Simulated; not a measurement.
Correlation energies from several functionals, in hartree. Species: Os3+ [Xe] 4f14 5d5; P13+ [He]; C2+ [He] 2s2; Kr [Kr]; Re2+ [Xe] 4f14 5d5. Calculated with a radial shooting solver on a logarithmic mesh with Libxc functionals: non-relativistic Kohn-Sham, PBE, spin-polarised, spherical densities, point nucleus. Every spin shell is full or empty, so the densities are truly spherical. Functionals are evaluated on that one density, not self-consistently.

functional     Os3+       P13+        C2+       Kr     Re2+
PW92        -7.6545   -0.22540   -0.27400  -3.2686  -7.5885
VWN5        -7.6869   -0.22635   -0.27516  -3.2833  -7.6207
PZ          -7.6538   -0.22575   -0.27374  -3.2668  -7.5879
Chachiyo    -7.5664   -0.22331   -0.26815  -3.2210  -7.5005
PBE         -4.4717  -0.048040  -0.095957  -1.7639  -4.4350
PBEsol      -5.0090  -0.062462   -0.11808  -2.0139  -4.9693
P86         -5.0197   -0.11466   -0.10780  -2.0059  -4.9792
PW91        -4.8048  -0.065043   -0.10874  -1.9113  -4.7642
TPSS        -4.4674  -0.049016  -0.097704  -1.7674  -4.4299

Time and hardware: 5 timed runs behind this needed 0.1 to 0.43 s of wall time each (median 0.28 s), on one thread (processor not recorded).
